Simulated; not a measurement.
Candidate structures and what became of them. SiCl(OH)3. Multiplicity 1 throughout.

Calculation: PBE0-D3(BJ)/def2-TZVP, restricted as run.

```tsv
	start	first stationary point	final structure	point group	ΔE (kcal/mol)
A	square planar, trans Cl/O, O/O	minimum	same bonds, tetrahedral	C3	0.0
B	square pyramidal with the centre at the apex	minimum	same bonds, tetrahedral; against G: another conformation, Cl–Si–O–H torsions 42/80/162° against 54°	C1	0.5
C	square pyramidal with the centre at the apex	minimum	same bonds, tetrahedral; against G: another conformation, Cl–Si–O–H torsions 42/80/162° against 54°	C1	0.5
D	seesaw, trans O/O	minimum	same bonds, tetrahedral; against G: another conformation, Cl–Si–O–H torsions 42/80/162° against 54°	C1	0.5
E	seesaw, trans Cl/O	minimum	same bonds, tetrahedral; against G: another conformation, Cl–Si–O–H torsions 42/80/162° against 54°	C1	0.5
F	square planar, trans Cl/O, O/O	minimum	same bonds, tetrahedral	C3	0.0
G	tetrahedral	first-order saddle (Cs; tetrahedral; against the end: another conformation, H–O–Si–O torsions 53/121/175° against 66/174°)	same bonds, tetrahedral	C3	0.0
H	trigonal monopyramidal, O at the apex	minimum	same bonds, tetrahedral	C3	0.0
I	trigonal monopyramidal, Cl at the apex	first-order saddle (Cs; tetrahedral; against the end: another conformation, H–O–Si–O torsions 52/121/122/175° against 66/174°)	same bonds, tetrahedral	C3	0.0
```

A symmetric start tends to keep its symmetry and may stop on a saddle point; such points were followed down their imaginary modes. ΔE is the electronic energy of the final structure above the lowest one found. Bonds are judged by distance (1.2 times the sum of covalent radii, 1.32 for bridging hydrogen, 1.5 where pieces are held stiffly; atoms across a flat four-ring of two O, N, S or halogen bridges, and doubly bridged s-block atoms, are not joined). These are local relaxations, not a global search.
